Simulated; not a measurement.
Reactions of CH₈O₂Si₂, SMILES `OC[SiH](O)[SiH3]`.

Isolated molecules relaxed with PBE0-D4/def2-TZVP; ΔE leaves out vibrations. CCSD(T)/CBS adds triple-zeta CCSD(T) − MP2 to the extrapolated MP2 energy (def2 sets, frozen cores). This one scheme is used for every species. Functionals use def2-TZVPP. Triplets are unrestricted, without spin–orbit coupling. Elements past krypton have def2 core potentials. For Ge, In, Se outer-core shells are correlated without core-valence functions, which leaves a few kJ/mol of doubt a bond. Scalar relativity is left out up to krypton. Each species was taken in one conformer, which may not be the lowest.

```tsv
reaction	MP2/CBS(def2) (kJ/mol)	PBE0-D4 (kJ/mol)	CCSD/CBS(def2) (kJ/mol)	CCSD(T)/CBS(def2) (kJ/mol)
`OC[SiH](O)[SiH3]` + `BO` → `BOCO` + `O[SiH2][SiH3]`	40	35	33	35
`OC[SiH](O)[SiH3]` + H₂S → `OC[SiH](O)S` + SiH₄	-92	-75	-82	-82
`OC[SiH](O)[SiH3]` + `[SH][In]([Cl])[Cl]` → `[SiH3][In]([Cl])[Cl]` + `OC[SiH](O)S`	-48	-42	-42	-42
`OC[SiH](O)[SiH3]` + `O=C[Se][GeH3]` → `[SiH3][Se][GeH3]` + `O=C[SiH](O)CO`	-63	-45	-65	-59
`OC[SiH](O)[SiH3]` + `ClC1C=C1` → `[SiH3]C1(Cl)C=C1` + `OC[SiH2]O`	-12	10	-2	-3
`OC[SiH](O)[SiH3]` → `OC[SiH2][SiH2]O`	7	10	7	8
`OC[SiH](O)[SiH3]` + `FCS` → `OC[SiH](O)S` + `FC[SiH3]`	-111	-92	-103	-102
`OC[SiH](O)[SiH3]` → `O[SiH2]C(O)[SiH3]`	-8	10	-2	-1
`OC[SiH](O)[SiH3]` → `[CH2]` (triplet) + `O[SiH](O)[SiH3]`	260	264	242	255
`OC[SiH](O)[SiH3]` + `F[SiH]1[CH2][GeH2]1` → `OC[SiH](O)F` + `[SiH3][SiH]1[CH2][GeH2]1`	-66	-59	-63	-63
```

Largest T1 diagnostic: 0.014, for `O=C[Se][GeH3]`.

Wall-clock times of runs on species here (3 to 13 atoms): PBE0-D4/def2-TZVPP single point (24 runs), 0.25 to 9.5 s each on 2 to 4 threads; CCSD(T)/def2-TZVPP single point (24 runs), 0.3 s to 6.7 min each on 2 to 4 threads, plus one NVIDIA H100 GPU for 2 of the runs. They ran on various AMD EPYC, Arm Neoverse and Intel Xeon processors (where recorded). Some hosts and some GPUs were shared, so the times are rough. The program was a development build.
